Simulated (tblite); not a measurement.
Species: C6H9Cl2N.
Geometry (GFN2-xTB, Å), atoms numbered from 1 in this order:
```xyz
18
C6H9Cl2N angstrom
C     -1.0899   -1.1925   -0.0876
C     -0.4954    0.2041    0.1257
C     -1.3968    1.2604   -0.5300
C     -0.4506    0.4732    1.5510
N     -0.4217    0.6857    2.6736
C      0.9301    0.3428   -0.4507
C      1.9683   -0.5447    0.2196
Cl     3.6005    0.1390   -0.0229
Cl     1.9648   -2.1964   -0.4423
H     -0.5607   -1.9416    0.4945
H     -1.0307   -1.4628   -1.1390
H     -2.1347   -1.2012    0.2158
H     -2.3977    1.2166   -0.1068
H     -1.4634    1.0750   -1.5995
H     -1.0017    2.2614   -0.3707
H      0.9050    0.1297   -1.5210
H      1.2510    1.3797   -0.3201
H      1.8148   -0.6220    1.2987
```

All values are computed: GFN2-xTB (tblite) harmonic vibrations without scaling, gas phase. This tight-binding method is rough: wavenumbers can miss measured ones by several per cent, in bad cases by 10 to 20. One conformer, not necessarily the lowest.

Harmonic wavenumbers (cm⁻¹): 29.6, 73.8, 120.4, 169.8, 190.4, 197.9, 224.0, 233.1, 253.8, 320.2, 362.3, 391.3, 415.7, 557.7, 574.8, 635.6, 717.8, 761.1, 902.9, 944.7, 968.9, 983.8, 1022.6, 1069.5, 1125.1, 1162.4, 1170.8, 1208.6, 1239.3, 1283.1, 1326.8, 1404.5, 1419.8, 1450.0, 1480.2, 1487.0, 1490.5, 1501.2, 2409.1, 2936.1, 2970.6, 2991.0, 3037.2, 3039.0, 3040.8, 3045.6, 3048.0, 3062.3.

A = 1591, B = 747.3, C = 649.9 MHz; mass 165.011 u (most abundant isotopes); point group C1, symmetry number 1.

Q: Zero-point energy?

A: Half the sum of the wavenumbers: 30225 cm⁻¹ = 86.42 kcal/mol.

Q: What is S at 273.15 K and 1 bar for an ideal gas of classical rigid rotors and harmonic oscillators?

A: Translation 40.80, rotation 30.15, vibration 29.86: S = 100.8 cal/(mol K).

Q: And Cp and H(273.15 K) − H(0)?

A: Cp = 37.69 cal/(mol K), of which vibrations give 29.74 (their classical limit is 48 R = 95.4); H(273.15 K) − H(0) = 6.47 kcal/mol without the zero-point energy, 4.29 from vibrations.

Q: How do the functions run with temperature in this model?

A: 
```
 T (K)  S (cal/(mol K))  Cp (cal/(mol K))  H − H(0) (kcal/mol)  G − H(0) (kcal/mol)  ln q(vib)
    50             61.2              13.2                 0.51                -2.55       0.73
   100             72.5              20.4                 1.35                -5.90       2.02
298.15            104.2              39.9                 7.44               -23.63       7.83
373.15            113.9              46.5                10.68               -31.82       9.95
   500            128.9              56.1                17.21               -47.23      13.41
   750            154.4              69.7                33.06               -82.74      19.77
  1000            175.8              78.7                51.69              -124.09      25.55
```

q(vib) and H(0) count from the zero-point level.

Q: Which modes carry the vibrational entropy at 273.15 K?

A: 29.6 cm⁻¹: 5.68; 73.8 cm⁻¹: 3.88; 120.4 cm⁻¹: 2.93; 169.8 cm⁻¹: 2.27; 190.4 cm⁻¹: 2.06; 197.9 cm⁻¹: 1.99 cal/(mol K); the other 42 give 11.04 together.

Q: Blend soft modes into free rotors: weight 1/[1 + (100 cm⁻¹/ν̃)⁴] for the oscillator and the rest for a rotor with moment μB/(μ + B), μ = h/(8π²ν), B = 10⁻⁴⁴ kg m². What vibrational entropy results?

A: 27.47 cal/(mol K) in place of 29.86, which changes −T·S at 273.15 K by +0.65 kcal/mol.

Q: What must be added to the electronic energy to get the Gibbs energy at 273.15 K and 1 bar?

A: ZPE + [H(273.15 K) − H(0)] − T·S = 86.42 + 6.47 − 27.54 = 65.35 kcal/mol.

Hindered rotation and anharmonicity are outside this model. Other conformers, if any are populated, would add a mixing term that is left out. The structure is chiral; the term R ln 2 for an equal mix with its mirror image is left out.

Time and hardware: the GFN2-xTB harmonic vibrations run behind this (18 atoms in its input) took 1.3 s on one thread of Arm Neoverse N1. The host was shared with other jobs.
